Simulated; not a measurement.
Input (CAM-B3LYP/def2-TZVPD):

Input:
```yaml
crystal:
  periodic: [false, false, false]
  atoms:
    - {symbol: Os, position_ang: [0.00000000, 0.00000000, 0.00000000]}
basis:
  gaussian:
    orbitals: def2-TZVPD
hamiltonian:
  xc: {name: CAM-B3LYP}
total_charge: 1
magnetization: {spin_polarized: true, initial_magnetization: 5}
scf: {lower_state_search: full}
```

Output:

```
Functional definition: CAM-B3LYP
integrals: 0.01 GiB planned
394 factors; their error is unknown
integrals: 0.04 GiB planned
73 factors; integrals over basis functions are off by at most 3.7e-4 eV
mean field: 0.13 GiB planned
mean field evaluation 1: about -2452.9294 eV, gradient 2.0e1 eV
mean field evaluation 2: about -2453.9160 eV, gradient 1.2e1 eV
mean field evaluation 4: about -2454.4098 eV, gradient 1.5e-1 eV
mean field evaluation 8: about -2454.4232 eV, gradient 7.3e-2 eV
mean field evaluation 16: about -2452.9381 eV, gradient 2.0e1 eV
mean field evaluation 32: about -2454.4273 eV, gradient 8.8e-5 eV
mean field evaluation 64: about -2454.4273 eV, gradient 3.8e-5 eV
mean field evaluation 96: about -2454.4145 eV, gradient 2.4e-1 eV
mean field evaluation 128: about -2454.4258 eV, gradient 3.2e-2 eV
mean field evaluation 160: about -2454.4282 eV, gradient 1.0e-2 eV
mean field evaluation 192: about -2404.7990 eV, gradient 3.0e1 eV
mean field evaluation 224: about -2454.4093 eV, gradient 2.1e-1 eV
mean field -2454.42732740 eV, -90.1985406114 hartree, gradient 5.0e-6 eV, S^2 8.751622; 20 other end points of the search recorded, 0 dependent functions left out
reference -2454.42740638 eV, -90.1985435136 hartree; 10, 5 occupied and 33, 38 virtual orbitals, 394 factors
Total energy: -2454.42740638 eV, -90.1985435136 hartree
```
